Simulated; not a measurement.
Reactions of C2H3FOSi (`C#C[SiH](O)F`).

Calculated with an electronic-structure code (gas phase, PBE0-D4/def2-TZVP geometries, no zero-point term in ΔE). CCSD(T)/CBS adds triple-zeta CCSD(T) − MP2 to the extrapolated MP2 energy (def2 sets, frozen cores). This one scheme is used for every species. Double bonds are as drawn, so ΔE can hold a change between cis and trans. Each species was taken in one conformer, which may not be the lowest.

**Question.** Order these by ΔE at CCSD(T)/CBS, lowest first. (Best estimate.)
A. `C#C[SiH](O)F` + `C/C(F)=C/CF` → `C#C[SiH](F)CF` + `C/C(F)=C\O`
B. `C#C[SiH](O)F` + H₂ → `C#C[SiH2]F` + H₂O
C. `C#C[SiH](O)F` + `F[SiH](F)F` → `C#C[SiH2]F` + `O[Si](F)(F)F`
D. `C#C[SiH](O)F` + H₂ → `C#C[SiH2]O` + H–F
E. `C#C[SiH](O)F` + `BCB(C)F` → `BC[SiH](O)F` + `C#CB(C)F`
F. `C#C[SiH](O)F` → `F[SiH]1C=CO1`

**Answer.** E (-1.3 kcal/mol), C (+1.1 kcal/mol), F (+9.4 kcal/mol), B (+22.8 kcal/mol), D (+32.6 kcal/mol), A (+48.2 kcal/mol).

Largest T1 diagnostic: 0.014, for `F[SiH]1C=CO1`.

Wall-clock times of runs on species here: PBE0-D4/def2-TZVP vibrational analysis (13 runs), 0.15 s to 4.4 min each. They ran on 2 to 4 threads of Arm Neoverse V1 (where recorded). Some shared hosts; development build.
